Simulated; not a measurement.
Reaction (substitution at a C–C bond): `CCC(C)(C)O` + `C[O][GeH]([OH])[F]` → `C[O][GeH]([F])[O]C` + `CCC(C)O`

Program: an electronic-structure code. Geometries: PBE0-D4/def2-TZVP. ΔE: electronic, gas phase. CCSD(T)/CBS is the MP2 limit (def2-TZVPP, def2-QZVPP) plus CCSD(T) − MP2 in def2-TZVPP, frozen cores. Functionals use def2-TZVPP. For Ge outer-core shells are correlated without core-valence functions, which leaves a few kJ/mol of doubt a bond. Scalar relativity is left out up to krypton. Each species was taken in one conformer, which may not be the lowest.

```json
{"level": "PBE-D4", "ΔE (kcal/mol)": "15.3", "difference from CCSD(T)/CBS": "-1.8"}
{"level": "r2SCAN-D4", "ΔE (kcal/mol)": "16.0", "difference from CCSD(T)/CBS": "-1.1"}
{"level": "PBE0-D4", "ΔE (kcal/mol)": "15.8", "difference from CCSD(T)/CBS": "-1.3"}
{"level": "ωB97X-V", "ΔE (kcal/mol)": "15.4", "difference from CCSD(T)/CBS": "-1.7"}
{"level": "ωB97M-V", "ΔE (kcal/mol)": "16.4", "difference from CCSD(T)/CBS": "-0.7"}
{"level": "B2PLYP", "ΔE (kcal/mol)": "14.6", "difference from CCSD(T)/CBS": "-2.5"}
{"level": "r2SCAN", "ΔE (kcal/mol)": "15.7", "difference from CCSD(T)/CBS": "-1.4"}
{"level": "PBE0", "ΔE (kcal/mol)": "15.0", "difference from CCSD(T)/CBS": "-2.1"}
{"level": "HF/def2-TZVPP", "ΔE (kcal/mol)": "11.7", "difference from CCSD(T)/CBS": "-5.4"}
{"level": "MP2/def2-TZVPP", "ΔE (kcal/mol)": "18.3", "difference from CCSD(T)/CBS": "1.2"}
{"level": "CCSD/def2-TZVPP", "ΔE (kcal/mol)": "16.0", "difference from CCSD(T)/CBS": "-1.1"}
{"level": "CCSD(T)/def2-TZVPP", "ΔE (kcal/mol)": "16.5", "difference from CCSD(T)/CBS": "-0.6"}
{"level": "HF/def2-QZVPP", "ΔE (kcal/mol)": "11.6", "difference from CCSD(T)/CBS": "-5.5"}
{"level": "SCS-MP2/def2-QZVPP", "ΔE (kcal/mol)": "16.6", "difference from CCSD(T)/CBS": "-0.5"}
{"level": "HF/CBS(def2)", "ΔE (kcal/mol)": "11.5", "difference from CCSD(T)/CBS": "-5.6"}
{"level": "MP2/CBS(def2)", "ΔE (kcal/mol)": "18.8", "difference from CCSD(T)/CBS": "1.7"}
{"level": "CCSD(T)/CBS", "ΔE (kcal/mol)": "17.1", "difference from CCSD(T)/CBS": "0"}
```

Largest T1 diagnostic among the species: 0.012.

In def2-TZVPP, CCSD(T) changes the Hartree–Fock value by +4.9 kcal/mol (the triples alone add +0.5 kcal/mol) and MP2 changes it by +6.6 kcal/mol. The D4 term adds +1.5 kcal/mol with B3LYP and +0.8 kcal/mol with PBE0; it sums over pairs of atoms, weighted by their polarisabilities, and B3LYP, whose exchange is more repulsive, gets the larger term.

B3LYP here is the variant with VWN-RPA as its local correlation; programs differ in this.

CCSD(T)/CBS has its own doubt, a few kJ/mol and more with outer-core shells, so smaller differences from it don't rank the levels.

Wall times of runs on species here (10 to 18 atoms): PBE0-D4/def2-TZVPP single point (4 runs), 1.8 to 4 s each on 2 to 4 threads, plus one NVIDIA H100 GPU for 2 of the runs; r2SCAN-D4/def2-TZVPP single point (4 runs), 2.5 to 6 s each on 2 to 4 threads, plus one NVIDIA H100 GPU for 2 of the runs; B97M-V/def2-TZVPP single point, 4.4 s on 4 threads; wB97M-V/def2-TZVPP single point (4 runs), 3.6 to 14 s each on 2 to 4 threads, plus one NVIDIA H100 GPU for 2 of the runs; CCSD(T)/def2-TZVPP single point (4 runs), 7 s to 2.8 min each on 2 to 4 threads, plus one NVIDIA H100 GPU for 3 of the runs; PBE0-D4/def2-TZVP vibrational analysis, 2.1 min on 4 threads. They ran on AMD EPYC 7R13 or Intel Xeon 6975P-C. The hosts and some GPUs were shared, and the program was a development build.
